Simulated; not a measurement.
Results of a calculation; reference values are marked as such.
Fl6+, configuration [Hg] 5f14 6p5 6d9 (not the ground configuration). Level of theory: scalar-relativistic Kohn-Sham, BLYP, spin-polarised, spherical densities, finite nucleus; open shells are filled with parallel spins first (spin-orbit coupling, left out, can overturn this in heavy ions); Fermi nuclear charge, rms radius 6.1 fm (estimated from 0.836 A^(1/3) + 0.57 fm) (a radial shooting solver on a logarithmic mesh with Libxc functionals).

Radial electron density D(r) = 4 pi r^2 rho(r):

r (bohr),D(r) (e/bohr),spin D(r)
0.0006843,53.02,-0.000104
0.0007903,61.13,-0.000112
0.00092,70.66,-0.000117
0.001063,80.59,-0.000116
0.001227,91.37,-0.000103
0.001417,102.9,-0.0000737
0.00165,115.6,-0.0000131
0.001905,128.0,0.0000874
0.0022,140.4,0.000252
0.002562,152.8,0.000529
0.002958,163.5,0.000938
0.003417,172.4,0.00155
0.003977,179.2,0.00253
0.004593,182.5,0.00389
0.005305,182.5,0.00583
0.006127,179.0,0.00855
0.007132,172.3,0.0125
0.008237,164.2,0.0176
0.009513,156.5,0.0241
0.01107,151.3,0.0326
0.01279,151.8,0.0419
0.01477,159.7,0.0518
0.0172,176.1,0.0614
0.01986,197.3,0.0679
0.02293,219.2,0.0697
0.02649,235.6,0.0656
0.03083,240.6,0.0558
0.03561,231.5,0.0459
0.04113,213.3,0.0437
0.04788,195.1,0.0601
0.05529,190.2,0.0968
0.06386,202.4,0.143
0.07434,225.6,0.173
0.08585,240.0,0.151
0.09915,232.2,0.0773
0.1145,204.0,0.00172
0.1333,173.2,0.0101
0.154,164.7,0.138
0.1778,177.2,0.297
0.207,188.4,0.321
0.239,173.4,0.159
0.2761,134.8,0.00445
0.3214,94.75,0.124
0.3712,77.90,0.471
0.4286,78.76,0.674
0.495,80.31,0.463
0.5763,71.09,0.0685
0.6656,55.35,0.101
0.7686,40.82,0.746
0.8948,30.62,1.69
1.033,24.37,2.24
1.193,18.99,2.19
1.389,13.30,1.65
1.605,8.343,1.02
1.853,4.490,0.516
2.14,2.021,0.212
2.491,0.6951,0.0644
2.877,0.1972,0.0158
3.323,0.04176,0.00282
3.869,0.005484,0.000292
4.468,0.0005255,0.0000202

D(r) has 5 maxima, at r = 0.00494, 0.0301, 0.0879, 0.207, 0.476 bohr, and minima at 0.0118, 0.0536, 0.150, 0.389 bohr, inside which lie 1.77, 10.44, 30.28, 62.64 electrons.

Time and hardware: the calculation behind this took 0.31 s (wall time) on one thread (processor not recorded).
